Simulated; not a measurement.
Calculated with an electronic-structure code (gas phase, PBE0-D4/def2-TZVP geometries, no zero-point term in ΔE). CCSD(T)/CBS is the MP2 limit (def2-TZVPP, def2-QZVPP) plus CCSD(T) − MP2 in def2-TZVPP, frozen cores. This one scheme is used for every species. One conformer a species, not always the lowest.

`CC[CH2][AlH][F]` + `[SiH3]O[SiH2]S` → `[F][AlH][O][SiH3]` + `CCC[SiH2]S`  (redistribution)

```json
{"species": "`CC[CH2][AlH][F]`", "HF/CBS(def2) energy (Eh)": "-459.81325"}
{"species": "`[SiH3]O[SiH2]S`", "HF/CBS(def2) energy (Eh)": "-1053.98965"}
{"species": "`[F][AlH][O][SiH3]`", "HF/CBS(def2) energy (Eh)": "-707.79806"}
{"species": "`CCC[SiH2]S`", "HF/CBS(def2) energy (Eh)": "-806.02568"}
```

Problem. Work out ΔE.

Solution. ΔE = (-707.79806) + (-806.02568) − (-459.81325) − (-1053.98965) = -0.02084 Eh = -54.7 kJ/mol. CCSD(T)/CBS gives -56.1 kJ/mol.

Largest T1 diagnostic among the species: 0.012.

In def2-TZVPP, CCSD(T) changes the Hartree–Fock value by −3.2 kJ/mol (the triples alone add +0.0 kJ/mol) and MP2 changes it by −4.9 kJ/mol.

Wall-clock times of runs on species here: PBE0-D4/def2-TZVP vibrational analysis (2 runs), 98 s to 2.7 min each. They ran on 2 threads of AMD EPYC 7R13 or Intel Xeon Platinum 8559C. Shared hosts; development build.
